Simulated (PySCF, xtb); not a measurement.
Ge(Me)(SH)3 (CH6GeS3), SMILES [SH][Ge]([CH3])([SH])[SH]. Other conformers were not sampled.

Harmonic wavenumbers (cm⁻¹) from xtb with GFN2-xTB at its own minimum, in rising order: 63, 77, 99, 109, 119, 130, 137, 138, 157, 323, 356, 369, 540, 656, 662, 679, 764, 774, 1283, 1428, 1431, 2436, 2438, 2456, 3018, 3027, 3033.

Task: What does B3LYP-D3(BJ)/def2-SVP (PySCF) give at its own minimum? (The exact figures need the calculation; the answer reports its results.)

Result: 83, 110, 113, 122, 145, 158, 164, 211, 237, 356, 395, 402, 601, 695, 729, 745, 815, 829, 1253, 1430, 1430, 2668, 2676, 2677, 3047, 3153, 3160. Paired by order, the mean absolute difference is 65 cm⁻¹ and the zero-point energies are 38.2 and 40.6 kcal/mol.
